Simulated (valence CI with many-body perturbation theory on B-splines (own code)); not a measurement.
# No68+: electric-dipole lines

Computed by valence CI with perturbative core correlation (CI+MBPT): six valence electrons over a frozen Dirac-Fock core [Ar] 3d10, radial functions for each j: 9 s, 9 p, 8 d, 6 f, 3 g, 1 h, with the one-electron correlation potential Σ1, the two-electron term Σ2, the three-electron term Σ3, Breit, model QED; selected CI, second order for the rest, scaled by the run's own slope (own B-spline code, finite nucleus).

The last digits are not significant, and no measured levels were compared; by estimate large intervals hold to a few tenths of a per cent, small ones and those within an open d or f shell to about a per cent. Among the levels kept, up to 680 cm⁻¹ of a level comes from second order outside the variational space, and about a tenth of that is noise between levels of different J, which matters for small intervals.

Lines 101 to 150 of 179 in falling wavelength, among levels below 836.55 eV, chosen from the strongest by gf and those to the six lowest levels. Wavelengths and rates use the calculated energies. Electric multipoles are in the length gauge with retardation, E1 and E2 with the static RPA response of the core. Weak lines are less certain than strong ones. Lines between different terms over intervals too small for the method are left out, as are lines whose strength nearly cancels. The highest levels of a list are the least certain.

Levels are named by their leading jj configuration (3d3/2^4 stands for four electrons in 3d with j = 3/2), which in mixed levels can hold well under half, so a name can repeat and another be missing. Letters in brackets count levels of one name in rising energy.

```csv
λ vac (nm),Upper,Lower,A (s⁻¹),S (a.u.) with core polarisation,S without
4.458,(4s^2 4p1/2^2 4p3/2 4f5/2) J=2,(4s^2 4p1/2^2 4p3/2 4d5/2) J=3,1.40e+10,3.06e-03,3.17e-03
4.451,(4s^2 4p1/2 4p3/2^2 4d3/2) J=3 [b],(4s^2 4p1/2 4p3/2^3) J=2,5.14e+09,1.57e-03,1.63e-03
4.449,(4s^2 4p1/2 4p3/2^3) J=1,(4s^2 4p1/2^2 4p3/2 4d3/2) J=0,4.29e+05,5.59e-08,5.95e-08
4.405,(4s^2 4p1/2 4p3/2^2 4d3/2) J=2 [c],(4s^2 4p1/2 4p3/2^3) J=2,1.01e+09,2.13e-04,2.26e-04
4.378,(4s^2 4p1/2 4p3/2^3) J=2,(4s^2 4p1/2^2 4p3/2 4d3/2) J=3,6.37e+06,1.32e-06,1.39e-06
4.373,(4s^2 4p1/2 4p3/2^3) J=2,(4s^2 4p1/2^2 4p3/2 4d3/2) J=1,1.03e+07,2.13e-06,2.36e-06
4.360,(4s^2 4p1/2 4p3/2^2 4d3/2) J=1 [b],(4s^2 4p1/2 4p3/2^3) J=2,1.80e+10,2.21e-03,2.28e-03
4.331,(4s^2 4p1/2^2 4p3/2 4f5/2) J=4,(4s^2 4p1/2^2 4p3/2 4d5/2) J=3,1.03e+09,3.73e-04,3.80e-04
4.309,(4s^2 4p1/2 4p3/2^2 4d3/2) J=2 [c],(4s^2 4p1/2 4p3/2^3) J=1,4.93e+09,9.74e-04,1.01e-03
4.302,(4s^2 4p1/2^2 4p3/2 4f5/2) J=3,(4s^2 4p1/2^2 4p3/2 4d5/2) J=2,9.44e+08,2.60e-04,2.67e-04
4.278,(4s^2 4p1/2 4p3/2^3) J=2,(4s^2 4p1/2^2 4p3/2 4d3/2) J=2,1.12e+06,2.17e-07,2.62e-07
4.265,(4s^2 4p1/2 4p3/2^2 4d3/2) J=1 [b],(4s^2 4p1/2 4p3/2^3) J=1,1.05e+10,1.21e-03,1.27e-03
4.246,(4s^2 4p1/2 4p3/2^2 4d3/2) J=2 [b],(4s^2 4p1/2^2 4d3/2^2) J=2,2.35e+06,4.43e-07,4.41e-07
4.223,(4s^2 4p1/2^2 4p3/2 4f5/2) J=2,(4s^2 4p1/2^2 4p3/2 4d5/2) J=2,1.09e+10,2.02e-03,2.10e-03
4.192,(4s^2 4p1/2^2 4p3/2 4f5/2) J=3,(4s^2 4p1/2^2 4p3/2 4d5/2) J=4,9.63e+07,2.45e-05,2.50e-05
4.187,(4s^2 4p1/2^2 4p3/2 4f5/2) J=1,(4s^2 4p1/2^2 4p3/2 4d5/2) J=2,8.41e+09,9.15e-04,9.49e-04
4.068,(4s^2 4p1/2 4p3/2^2 4d3/2) J=3 [b],(4s^2 4p1/2^2 4d3/2^2) J=2,2.50e+07,5.81e-06,5.86e-06
4.029,(4s^2 4p1/2 4p3/2^2 4d3/2) J=2 [c],(4s^2 4p1/2^2 4d3/2^2) J=2,1.32e+07,2.14e-06,2.13e-06
4.009,(4s^2 4p1/2^2 4p3/2 4f5/2) J=4,(4s^2 4p1/2^2 4p3/2 4d5/2) J=4,5.17e+09,1.48e-03,1.52e-03
3.994,(4s^2 4p1/2^2 4p3/2 4f7/2) J=3,(4s^2 4p1/2^2 4p3/2 4d5/2) J=3,8.48e+10,1.87e-02,1.93e-02
3.974,(4s^2 4p1/2^2 4p3/2 4f7/2) J=4,(4s^2 4p1/2^2 4p3/2 4d5/2) J=3,1.94e+11,5.41e-02,5.60e-02
3.924,(4s^2 4p1/2^2 4p3/2 4f7/2) J=2,(4s^2 4p1/2^2 4p3/2 4d5/2) J=1,3.03e+11,4.52e-02,4.68e-02
3.845,(4s^2 4p1/2^2 4p3/2 4f7/2) J=2,(4s^2 4p1/2^2 4p3/2 4d5/2) J=3,3.18e+07,4.45e-06,4.56e-06
3.804,(4s^2 4p1/2^2 4p3/2 4f7/2) J=3,(4s^2 4p1/2^2 4p3/2 4d5/2) J=2,4.82e+11,9.17e-02,9.50e-02
3.722,(4s^2 4p1/2^2 4p3/2 4f7/2) J=5,(4s^2 4p1/2^2 4p3/2 4d5/2) J=4,6.48e+11,1.81e-01,1.88e-01
3.718,(4s^2 4p1/2^2 4p3/2 4f7/2) J=3,(4s^2 4p1/2^2 4p3/2 4d5/2) J=4,3.62e+09,6.43e-04,6.68e-04
3.701,(4s^2 4p1/2^2 4p3/2 4f7/2) J=4,(4s^2 4p1/2^2 4p3/2 4d5/2) J=4,1.64e+11,3.69e-02,3.83e-02
3.669,(4s^2 4p1/2^2 4p3/2 4f7/2) J=2,(4s^2 4p1/2^2 4p3/2 4d5/2) J=2,2.65e+11,3.23e-02,3.35e-02
3.365,(4s^2 4p1/2^2 4d5/2^2) J=2,(4s^2 4p1/2^2 4p3/2 4d5/2) J=1,8.61e+11,8.10e-02,8.42e-02
3.352,(4s^2 4p1/2^2 4d3/2 4d5/2) J=3,(4s^2 4p1/2^2 4p3/2 4d3/2) J=3,2.75e+11,3.58e-02,3.72e-02
3.335,(4s^2 4p1/2^2 4d5/2^2) J=4,(4s^2 4p1/2^2 4p3/2 4d5/2) J=3,2.30e+12,3.78e-01,3.93e-01
3.322,(4s^2 4p1/2^2 4d3/2 4d5/2) J=4,(4s^2 4p1/2^2 4p3/2 4d3/2) J=3,3.22e+11,5.25e-02,5.46e-02
3.315,(4s^2 4p1/2^2 4p3/2 4d5/2) J=2,(4s^2 4p1/2^2 4p3/2^2) J=2,7.95e+11,7.15e-02,7.43e-02
3.307,(4s^2 4p1/2^2 4d5/2^2) J=2,(4s^2 4p1/2^2 4p3/2 4d5/2) J=3,3.09e+11,2.75e-02,2.86e-02
3.293,(4s^2 4p1/2^2 4d3/2 4d5/2) J=3,(4s^2 4p1/2^2 4p3/2 4d3/2) J=2,5.20e+11,6.41e-02,6.67e-02
3.293,(4s^2 4p1/2^2 4d3/2 4d5/2) J=2,(4s^2 4p1/2^2 4p3/2 4d3/2) J=3,2.69e+10,2.37e-03,2.47e-03
3.290,(4s^2 4p1/2^2 4d3/2 4d5/2) J=2,(4s^2 4p1/2^2 4p3/2 4d3/2) J=1,4.54e+11,3.99e-02,4.15e-02
3.251,(4s^2 4p1/2^2 4d3/2 4d5/2) J=1,(4s^2 4p1/2^2 4p3/2 4d3/2) J=1,5.91e+11,3.01e-02,3.13e-02
3.250,(4s^2 4p1/2^2 4d5/2^2) J=0,(4s^2 4p1/2^2 4p3/2 4d5/2) J=1,2.60e+12,4.41e-02,4.58e-02
3.247,(4s^2 4p1/2^2 4p3/2 4d5/2) J=1,(4s^2 4p1/2^2 4p3/2^2) J=0,1.28e+12,6.48e-02,6.74e-02
3.239,(4s^2 4p1/2^2 4d3/2 4d5/2) J=1,(4s^2 4p1/2^2 4p3/2 4d3/2) J=0,6.29e+11,3.16e-02,3.29e-02
3.235,(4s^2 4p1/2^2 4d3/2 4d5/2) J=2,(4s^2 4p1/2^2 4p3/2 4d3/2) J=2,5.98e+11,5.00e-02,5.19e-02
3.198,(4s^2 4p1/2^2 4d3/2 4d5/2) J=1,(4s^2 4p1/2^2 4p3/2 4d3/2) J=2,7.82e+10,3.79e-03,3.94e-03
3.183,(4s^2 4p1/2^2 4p3/2 4d5/2) J=3,(4s^2 4p1/2^2 4p3/2^2) J=2,2.28e+12,2.54e-01,2.64e-01
3.176,(4s^2 4p1/2^2 4d5/2^2) J=2,(4s^2 4p1/2^2 4p3/2 4d5/2) J=2,1.45e+12,1.14e-01,1.19e-01
3.140,(4s^2 4p1/2^2 4d5/2^2) J=4,(4s^2 4p1/2^2 4p3/2 4d5/2) J=4,5.31e+11,7.31e-02,7.60e-02
3.132,(4s^2 4p1/2^2 4p3/2 4d5/2) J=1,(4s^2 4p1/2^2 4p3/2^2) J=2,1.55e+11,7.06e-03,7.35e-03
3.122,(4s^2 4p1/2^2 4p3/2 4f5/2) J=3,(4s^2 4p1/2^2 4p3/2 4d3/2) J=3,6.98e+10,7.34e-03,7.62e-03
3.080,(4s^2 4p1/2^2 4p3/2 4f5/2) J=2,(4s^2 4p1/2^2 4p3/2 4d3/2) J=3,4.86e+10,3.50e-03,3.65e-03
3.078,(4s^2 4p1/2^2 4p3/2 4f5/2) J=2,(4s^2 4p1/2^2 4p3/2 4d3/2) J=1,9.79e+11,7.04e-02,7.32e-02
```

The run behind this took 12 min (wall time) on one thread of Intel Xeon at 2.3 GHz. The host was shared with other jobs, which can slow a run.
